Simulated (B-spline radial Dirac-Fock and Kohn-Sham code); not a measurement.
## Photoabsorption cross section of Cf⁶⁺ by shell

System: californium as Cf⁶⁺, 1s2 2s2 2p6 3s2 3p6 3d10 4s2 4p6 4d10 4f14 5s2 5p6 5d10 5f6 6s2 6p6.

Calculated with a radial atomic solver, using a relativistic central-field model (Hartree-Slater potential of the initial state, Latter tail, multipole expansion of the photon field, Dirac-Fock thresholds).

Computed thresholds (eV): K 135031.6, L1 26117.6, L2 25205.5, L3 20003.7, M1 6868.0, M2 6453.8, M3 5225.6, M4 4585.4, M5 4348.7, N1 1920.0, N2 1729.0, N3 1395.7, N4 1094.7, N5 1034.9, N6 636.8, N7 621.0, O1 518.9, O2 439.0, O3 354.8, O4 234.3, O5 221.4, O6 92.61, O7 90.63, P1 144.2, P2 115.6, P3 97.89.

```
photon energy (eV)  total (b)  K (%)  L (%)  M (%)  N (%)  O (%)  P (%)
               152  2.284e+06      –      –      –      –   81.1   18.9
               247     707900      –      –      –      –   76.3   23.7
               340     549700      –      –      –      –   81.4   18.6
               354     556400      –      –      –      –   82.7   17.3
               476     785300      –      –      –      –   91.7    8.3
               636  2.237e+06      –      –      –   69.9   28.1    2.0
               746  4.243e+06      –      –      –   86.4   12.7    0.8
              1160  2.574e+06      –      –      –   87.3   11.9    0.7
              1320  2.024e+06      –      –      –   86.8   12.4    0.8
              1740  1.265e+06      –      –      –   86.7   12.5    0.8
              3200     342900      –      –      –   84.2   14.6    1.2
              6710     226000      –      –   73.5   21.5    4.5    0.5
              8480     132300      –      –   74.5   20.5    4.5    0.5
             18800      17550      –      –   74.1   20.2    4.9    0.7
             40900       8934      –   74.2   19.0    5.2    1.3    0.2
             75600       1783      –   74.7   18.6    5.1    1.3    0.3
             85600       1281      –   74.8   18.5    5.1    1.3    0.3
            130000      420.1      –   74.9   18.4    5.1    1.3    0.3
            137000       1436   74.6   19.1    4.7    1.3    0.3    0.1
```

Run: 7.1 s of CPU time on 1 thread of Neoverse-V1 (shared host), peak memory 0.44 GiB.
